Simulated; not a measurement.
Geometry optimisation, RKS B3LYP-D4/def2-SVP.

The input (input.yaml):

```yaml
crystal:
  periodic: [false, false, false]
  atoms:
    - { symbol: W, position_ang: [0.0, 0.0, 0.0] }
    - { symbol: Cl, position_ang: [1.1194, 0.0, 2.3356] }
    - { symbol: H, position_ang: [1.8219, 0.0, 0.6057] }
    - { symbol: F, position_ang: [0.0, 1.85, 0.0] }
    - { symbol: Cl, position_ang: [-2.39, 0.0, 0.0] }
    - { symbol: H, position_ang: [0.0, -1.72, 0.0] }
    - { symbol: O, position_ang: [0.0, 0.0, -1.94] }
    - { symbol: H, position_ang: [0.5278, 0.7924, -2.2771] }
basis:
  gaussian: { orbitals: def2-SVP }
hamiltonian:
  xc: b3lyp
  dispersion: d4
relax:
  f_tol: 0.15
  max_steps: 25
  restrain:
    - { distance: [1, 2], at: 1.37, k: 30.0 }
    - { distance: [0, 1], at: 3.59, k: 30.0 }
    - { distance: [0, 2], at: 2.92, k: 30.0 }
```

Command:

```bash
$ dft run input.yaml --threads 2 --pin off --max-ram 3072MiB --backend cpu --events-out ev --progress --plain --runs-dir out
```

Where does it end, and by what steps?

It did not converge within its limit. The restraints hold the end off the free minimum; the threshold counts their pulls, which the force column leaves out. Restrained pairs: Cl2–H3 (1.87 → 1.34 Å), W1–Cl2 (2.59 → 3.60 Å), W1–H3 (1.92 → 2.92 Å). After 24 steps the energy has fallen by 2.375 eV (the restraints' own energy left out); H6 moved furthest, 2.30 Å.

| step | energy less start (eV) | largest force component (eV/Å) | accepted |
| --- | --- | --- | --- |
| 0 | 0.0000 | 2.544 | yes |
| 1 | 0.4632 | 1.742 | yes |
| 2 | 0.7347 | 5.409 | yes |
| 3 | 0.1374 | 6.987 | yes |
| 4 | -1.0875 | 3.937 | yes |
| 5 | -1.6375 | 1.423 | yes |
| 6 | -1.7983 | 1.346 | yes |
| 7 | -1.9383 | 1.513 | yes |
| 8 | -1.9850 | 1.291 | yes |
| 9 | -2.0355 | 0.938 | yes |
| 10 | -2.0519 | 0.943 | yes |
| 11 | -2.0599 | 0.961 | yes |
| 12 | -2.0753 | 1.006 | yes |
| 13 | -2.0818 | 1.078 | yes |
| 14 | -2.0918 | 1.164 | yes |
| 15 | -2.1042 | 1.071 | yes |
| 16 | -2.1261 | 0.949 | yes |
| 17 | -2.1434 | 1.020 | yes |
| 18 | -2.1685 | 0.954 | yes |
| 19 | -2.2060 | 0.829 | yes |
| 20 | -2.2470 | 0.753 | yes |
| 21 | -2.2977 | 0.735 | yes |
| 22 | -2.3455 | 0.794 | yes |
| 23 | -2.3713 | 0.889 | yes |
| 24 | -2.3753 | 1.058 | yes |

```xyz
8
Properties=species:S:1:pos:R:3
W -0.137 0.584 -0.604
Cl 0.828 -0.285 2.759
H 0.973 -0.964 1.610
F 0.226 2.118 0.358
Cl -2.025 -0.239 0.400
H 1.458 0.026 -0.355
O -0.140 -0.254 -2.248
H -0.104 -0.064 -3.195
```

Time of the run: 120 s on 2 threads of Arm Neoverse V1, with other jobs on the host, peak memory 0.28 GiB.
